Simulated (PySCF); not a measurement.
Dipole moment of molecules with a metal or metalloid centre, at PBE and at B3LYP.

Values in D, from PySCF. Where two bases are given, the first is that of PBE. B3LYP is a level with its own limits.

```csv
system,basis,PBE,B3LYP,PBE − B3LYP
Sn(H)2(Me)(NH2) singlet,def2-TZVP,1.76,1.82,-0.06
Cd(F)(SiH3) singlet,def2-TZVP,2.98,3.16,-0.18
Cd(tBu)(SH) singlet,def2-TZVP,3.34,3.54,-0.20
Ga(H)(NH2)2 singlet,def2-TZVP,0.93,0.83,0.10
silene singlet,def2-TZVP,0.61,0.75,-0.14
Cr(CO)6 singlet,def2-TZVP,0.00,0.00,0.00
V(O)(F)3 singlet,def2-TZVP,0.41,0.30,0.10
Al(H)(Br)2 singlet,def2-TZVP,0.80,0.90,-0.10
Si(H)(Vi)3 singlet,def2-SVP,0.49,0.47,0.02
CO[Si](C)(N[SiH3])OC singlet,def2-SVP,1.28,1.31,-0.03
B(F)(Et)(Vi) singlet,def2-TZVP,1.59,1.70,-0.11
dimethyl telluride singlet,def2-TZVP,1.23,1.20,0.03
Ga2(mu-NMe2)2(H)4 singlet,def2-SVP,0.44,0.44,0.00
C[SiH](C)C#CB(O)O singlet,def2-SVP,2.72,2.92,-0.20
Si(Cl)(F)2(nBu) singlet,def2-SVP,2.59,2.70,-0.11
Mg(tBu)(OSiH3) singlet,def2-SVP,3.83,4.00,-0.18
Si(H)(Vi)(OH)(OEt) singlet,def2-SVP,1.34,1.31,0.03
Hg(I)2 singlet,def2-TZVP,0.00,0.00,0.00
"1,3-disilacyclobutane singlet",def2-TZVP,0.01,0.01,0.00
Sn(nBu)(Cl)3 singlet,def2-SVP,4.29,4.35,-0.06
Si(F)2(Br)(Vi) singlet,def2-TZVP,2.44,2.55,-0.11
Be(SiMe3)(OSiH3) singlet,def2-SVP,0.86,1.00,-0.15
B(Me)(NH2)2 singlet,def2-TZVP,1.16,1.12,0.04
Ge(F)3(NH2) singlet,def2-TZVP,3.30,3.40,-0.10
```

### Question
What do these rows say about the size and sign of the difference from B3LYP?

### Answer
The mean difference from B3LYP is -0.06 D (median -0.06) and the mean absolute one 0.09 D (median 0.10); PBE lies above in 9 and below in 15 of 24 cases. It is closest for Hg(I)2 singlet (0.00), Cr(CO)6 singlet (0.00), 1,3-disilacyclobutane singlet (0.00) and furthest off for Cd(tBu)(SH) singlet (-0.20), C[SiH](C)C#CB(O)O singlet (-0.20), Cd(F)(SiH3) singlet (-0.18).
